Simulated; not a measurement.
Reactions of C$_{2}$H$_{5}$F$_{3}$Si (`CC[Si](F)(F)F`).

Calculated with an electronic-structure code (gas phase, PBE0-D4/def2-TZVP geometries, no zero-point term in ΔE). CCSD(T)/CBS adds triple-zeta CCSD(T) − MP2 to the extrapolated MP2 energy (def2 sets, frozen cores). This one scheme is used for every species. DFT in def2-TZVPP. def2 core potentials past Kr. For Br, Ge, In, Se, Sn outer-core shells are correlated without core-valence functions, which leaves a few kJ/mol of doubt a bond. Scalar relativity is left out up to krypton. Each species was taken in one conformer, which may not be the lowest.

```tsv
reaction	ωB97M-V (kcal/mol)	PBE-D4 (kcal/mol)
`CC[Si](F)(F)F` + `C[CH2][SnH3]` → `F[Si](F)(F)[SnH3]` + `CCCC`	2.2	0.0
`CC[Si](F)(F)F` + `O[Si](F)(F)F` → `CO[Si](F)(F)F` + `C[Si](F)(F)F`	9.7	9.9
`CC[Si](F)(F)F` + `CC(C)S` → `CCSC(C)C` + `F[SiH](F)F`	13.6	12.8
`CC[Si](F)(F)F` + HBr → `F[Si](F)(F)Br` + `CC`	-17.5	-17.2
`CC[Si](F)(F)F` + H–F → `F[Si](F)(F)F` + `CC`	-32.3	-29.3
`CC[Si](F)(F)F` + `CC(C)(C)[NH][In]([F])[F]` → `CC(C)(C)N[Si](F)(F)F` + `C[CH2][In]([F])[F]`	-12.5	-11.1
`CC[Si](F)(F)F` + `[SeH][InH2]` → `F[Si](F)(F)[SeH]` + `C[CH2][InH2]`	26.9	25.9
`CC[Si](F)(F)F` + `O[Si](Cl)(Cl)Cl` → `F[Si](F)(F)O[Si](Cl)(Cl)Cl` + `CC`	-26.7	-23.9
`CC[Si](F)(F)F` + `CS[BH][GeH3]` → `F[Si](F)(F)[GeH3]` + `CCBSC`	1.5	0.6
`CC[Si](F)(F)F` + `CN[SiH](F)Br` → `CN[Si](F)(F)F` + `CC[SiH](F)Br`	1.2	1.6
```

Task: Give the CCSD(T)/CBS values in the same order. (Best estimate.)

Result: The calculation gave: 2.6, 10.5, 12.1, -18.1, -32.6, -10.9, 26.4, -28.0, 2.4, 0.9 kcal/mol.

Largest T1 diagnostic: 0.015, for `C[CH2][In]([F])[F]`.

Wall times of runs on species here (2 to 19 atoms): PBE-D4/def2-TZVPP single point (29 runs), 0.2 to 13 s each on 2 to 5 threads, plus one NVIDIA H100 GPU for 4 of the runs; PBE0-D4/def2-TZVP vibrational analysis (22 runs), 1.2 s to 3.1 min each on 2 to 4 threads, plus one NVIDIA H100 GPU for one of the runs. They ran on various AMD EPYC, Arm Neoverse and Intel Xeon processors (where recorded). Some hosts and some GPUs were shared with other jobs. The program was a development build.
